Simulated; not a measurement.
**Reading a saddle point**

A first-order saddle point of CH$_{5}$Cl$_{2}$Ga, closed shell, PBE0-D4/def2-TZVP, with one imaginary mode of 1580i cm⁻¹:

```
9
angstrom
Ga 0.0431 -1.0210 0.2965
C 0.2503 1.0207 -0.2959
Cl 0.6163 -2.3645 -1.2537
Cl 0.6136 -1.3240 2.3260
H -0.9974 0.2176 -0.0647
H -1.6534 -0.6365 0.1830
H 0.8433 0.9303 -1.2070
H -0.5494 1.7419 -0.5110
H 0.8337 1.4356 0.5268
```

Basis: def2-TZVPP and def2-QZVPP; cores frozen in the correlated methods. Filled d shells of the heavier atoms are correlated. The def2 sets are not built for correlating such inner shells, so the correlated values are less sure here. Extrapolation: Hartree–Fock as exp(−7.88 √X), correlation as X^−2.97.

(1) Which contacts change along the imaginary mode, and what lies on either side? (Judge from chemistry; the calculation decides.)

(2) Which side is lower, and how far does the saddle lie above each? (An estimate is asked for; the value comes from the calculation.)

T1 diagnostic: at most 0.011.

## Answers

(1) The calculation gives: The step is CH₃Cl₂Ga ([CH3][Ga]([Cl])[Cl]) + H₂ → GaHCl₂ ([Cl][GaH][Cl]) + CH₄, with the molecules in contact on both sides. Shortening one way: Ga1–H6, C2–H5; lengthening the same way: Ga1–C2, H5–H6.
```json
{"pair": "Ga1–H6", "one side (Å)": "2.74", "saddle (Å)": "1.74", "other side (Å)": "1.54"}
{"pair": "C2–H5", "one side (Å)": "3.39", "saddle (Å)": "1.50", "other side (Å)": "1.09"}
{"pair": "Ga1–C2", "one side (Å)": "1.94", "saddle (Å)": "2.14", "other side (Å)": "3.14"}
{"pair": "H5–H6", "one side (Å)": "0.75", "saddle (Å)": "1.11", "other side (Å)": "2.95"}
```

(2) Computed: The side with Ga1–H6, C2–H5 short is lower by 0.250 eV; the saddle lies 2.224 eV above it and 1.975 eV above the other (CCSD(T) at an estimated basis limit (MP2 extrapolated from triple and quadruple zeta, plus CCSD(T) − MP2 in triple zeta); electronic energies).

Labels in which every atom is bracketed show which atoms are joined, not bond orders.

For scale, one of the runs: CCSD(T)/def2-TZVPP, 233 basis functions, launched by `dft run in.yaml --threads 8 --pin off --events-out ev --progress --plain --max-ram 19148MiB`. The run took 40 s on 8 CPU threads of an Intel Xeon Platinum 8488C (shared host), with 3.9 GiB of host memory at its peak.
